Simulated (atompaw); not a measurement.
**Building the PAW (atompaw) potential for cobalt (Co) (PBE, scalar-relativistic).**

atompaw 4.2.0.5 was run on this input:

```
Co 27
GGA-PBE scalarrelativistic loggrid 1500 logderivrange -7 5 301
4 4 3 0 0 0
4 0 1.5
4 1 0
3 2 7
0 0 0
c
c
c
v
c
v
v
v
2
2.70 2.40 2.45 2.35
y
-0.3
n
n
y
2.1
n
custom rrkj gramschmidtortho besselshape
bessel
2.70
2.70
1.20
1.35
1.75
1.75
PWSCFOUT
UPFDX 0.0125d0 UPFXMIN -7.d0 UPFZMESH 27.d0
END
```

Command:

```bash
atompaw < Co.input > Co.log
```

Output (summary file):

```
Completed calculations for Co (AE)

 Exchange-correlation type: GGA, Perdew-Burke-Ernzerhof

 Radial integration grid is logarithmic
 r0 =   3.0804019E-04 h =   8.3170852E-03   n =      1500 rmax =   8.0000000E+01

 Scalar relativistic calculation

 AEatom converged in  30 iterations
   nz     =  27.00
   delta  =       2.921897319044E-17

 All Electron Orbital energies:
  n  l      occupancy      energy
  1  0      2.0000000E+00 -5.5839357E+02
  2  0      2.0000000E+00 -6.6380298E+01
  3  0      2.0000000E+00 -7.8360739E+00
  4  0      1.5000000E+00 -6.6069960E-01
  2  1      6.0000000E+00 -5.6894925E+01
  3  1      6.0000000E+00 -5.1342026E+00
  4  1      0.0000000E+00 -3.0906651E-01
  3  2      7.0000000E+00 -9.1073851E-01

 Total energy
   Total                    :    -2786.02717872800986

 ---
 Completed calculations for Co (SC)

 Exchange-correlation type: GGA, Perdew-Burke-Ernzerhof

 Radial integration grid is logarithmic
 r0 =   3.0804019E-04 h =   8.3170852E-03   n =      1500 rmax =   8.0000000E+01

 Scalar relativistic calculation

 SCatom converged in   1 iterations
   nz     =  27.00
   delta  =       8.705244831141E-17

 Valence Electron Orbital energies:
  n  l      occupancy      energy
   4  0      1.5000000E+00 -6.6069960E-01
   3  1      6.0000000E+00 -5.1342026E+00
   4  1      0.0000000E+00 -3.0906651E-01
   3  2      7.0000000E+00 -9.1073851E-01

 Total energy
   Total                    :    -2786.02717872819994
   Valence                  :     -303.97523824970864

 PAW parameters:
       lmax =            2
         rc =    2.7097682722785521
        irc =         1093
   rc_shape =    2.4118881162259869
    rc_vloc =    2.4523485784857528
    rc_core =    2.3524454614270587
   Vloc: truncated form - Vps(r)=A.sin(qr)/r for r<rc
   Projector type: RRKJ pseudization + Gram-Schmidt ortho.
   Bessel compensation charge shape zeroed at   2.4119E+00

 Number of basis functions     6
 No.   n  nodes  l      Energy         Cp coeff         Occ
  1    4    3    0   -0.6606996E+00  0.1000000E+01  0.1500000E+01
  2  999    4    0   -0.3000000E+00  0.7991781E-02  0.0000000E+00
  3    3    1    1   -0.5134203E+01  0.1000000E+01  0.6000000E+01
  4    4    2    1   -0.3090665E+00  0.3912834E+00  0.0000000E+00
  5    3    0    2   -0.9107385E+00  0.1000000E+01  0.7000000E+01
  6  999    1    2    0.2100000E+01 -0.3088404E+01  0.0000000E+00

 Eigenvalues of overlap operator (in the basis of projectors):
    1        3.25662497E-01
    2        5.40142793E-01
    3        8.43260222E-01
    4        2.46774986E+00
    5        1.05213109E+01
    6        6.07132318E+01

 Orbital leakage outside PAW augmentation regions
   orb  is_core?  %out_of_sphere
   1 0    T           0.00
   2 0    T           0.00
   3 0    T           0.00
   4 0    F          45.27
   2 1    T           0.00
   3 1    F           0.03
   4 1    F          72.56
   3 2    F           2.30

 Summary of PAW energies
   Total valence energy     :   -303.97523984651139
   Smooth energy            :     61.10677613485827
   One center               :   -365.08201598136964
   Smooth kinetic           :     59.05620411750067
   Vloc energy              :     13.24382001013259
   Smooth exch-corr         :    -12.66916193235488
   One-center xc            :   -105.76718548028357
```

The run took about 4.9 s on one core of a shared server CPU.
